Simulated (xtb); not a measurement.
The xtb input:
```
$ xtb mol.xyz --gfn 0 --chrg 1 --alpb chcl3 --json

# file mol.xyz
13

C     -0.32699695     1.59266303    -0.02416814
S     -0.12707996    -0.11706004     0.53302143
C      1.56698729    -0.43396355    -0.01769474
C     -1.04842027    -0.98223421    -0.76165445
H     -0.05112509     1.69483052    -1.06929569
H      0.30089571     2.22944413     0.59322410
H     -1.36509273     1.88020121     0.11932921
H      1.69089796    -0.16919250    -1.06334168
H      1.78324231    -1.48862275     0.13008982
H      2.24278175     0.15156102     0.59986122
H     -0.71466601    -0.67347343    -1.74761082
H     -0.89831297    -2.05076003    -0.63268579
H     -2.10476197    -0.75981919    -0.63680928
```

Q: What total energy does GFN0-xTB with ALPB(chcl3) (xtb 6.7.1) give?

A: -13.0014 Eh. The run reports a solvation free energy of exactly 0, which is unphysical for a cation in chloroform, so this total shouldn't be used to derive a solvation energy.

Q: What partial charges in atom order does GFN0-xTB with ALPB(chcl3) give?

A: C1 -0.49, S2 0.34, C3 -0.49, C4 -0.49, H5 0.23, H6 0.24, H7 0.24, H8 0.23, H9 0.24, H10 0.24, H11 0.23, H12 0.24, H13 0.24
